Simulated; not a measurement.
HBF, SMILES `[BH-]F` (charge -1, multiplicity 3).

Z-matrix (Å, degrees):
```
B
F 1 1.3945
H 1 1.2154 2 120.97
```
Charge -1, spin multiplicity 3.

Task: Give the CASSCF energy and the corrected energy for the program with frozen-core SC-NEVPT2@CASSCF(2e,2o)/aug-cc-pVTZ // PBE0-D3(BJ)/def2-TZVPD.

Result: 
- CASSCF energy = -124.6987 Ha
- corrected energy = -125.0501 Ha
